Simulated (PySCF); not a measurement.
Isomers of C4H11PSSi, one GFN2-xTB conformer each. Single-point energies are computed at PBE0/pcSseg-1 (PySCF, gas phase, no added dispersion term), electronic only.

Question: Rank them by PBE0/pcSseg-1 energy, lowest first (kcal/mol).
A. `[SiH3:1][P:2]1[CH2:3][CH2:4][S:5][CH2:6][CH2:7]1` with Si1–P2–C3–C4 164°, P2–C3–C4–S5 -72°, C3–C4–S5–C6 63°, C4–S5–C6–C7 -63°
B. `[CH3:1][CH2:2][P@@:3]1(=[S:4])[CH2:5][C@H:6]1[SiH3:7]` with C1–C2–P3–S4 65°
C. `[CH3:1][CH2:2][Si:3]1([PH2:4])[CH2:5][S:6][CH2:7]1` with C1–C2–Si3–P4 -41°, C2–Si3–P4–H 84° and 177°
D. `[CH3:1][S:2][Si@H:3]([PH2:4])[CH:5]1[CH2:6][CH2:7]1` with C1–S2–Si3–P4 -35°, S2–Si3–P4–H -178° and 89°, S2–Si3–C5–C6 -74°

Answer: C (0.0), A (4.1), D (4.7), B (10.9).

As drawn, the lowest has a four-membered ring, which the highest lacks; the highest has a three-membered ring, which the lowest lacks. Neighbours under 2.5 kcal/mol apart ([SiH3]P1CCSCC1 and CS[Si@H](P)C1CC1) can change places with a better method, another conformer or zero-point energy. GFN2-xTB itself gives, in the same order: 26.1, 0.0, 9.1, 9.3. GFN2-xTB puts [SiH3]P1CCSCC1 lowest instead; measured from each level's own lowest isomer, the values differ by up to 26.1 kcal/mol (CC[Si]1(P)CSC1: 26.1 against 0.0).

Question: Which frontier levels, dipoles and rotational constants go with these structures?

Answer: 
```csv
SMILES,"HOMO (eV, PBE0/pcSseg-1)",LUMO (eV),dipole (D),"A, B, C (MHz)"
CC[Si]1(P)CSC1,-6.25,-0.21,2.12,"2002, 989.9, 796.1"
[SiH3]P1CCSCC1,-6.46,0.29,0.74,"3002, 899.4, 787.5"
CS[Si@H](P)C1CC1,-6.72,-0.01,1.28,"1743, 1094, 744.4"
CC[P@@]1(=S)C[C@H]1[SiH3],-6.29,0.10,4.17,"2014, 1031, 812.3"
```

Run times: 4 timed runs behind this (PBE0/pcSseg-1 NMR shielding; inputs of 18 atoms) took 31 to 97 s of wall time each, on one thread of various Arm Neoverse processors (where recorded). Some hosts were shared, so the times are rough.
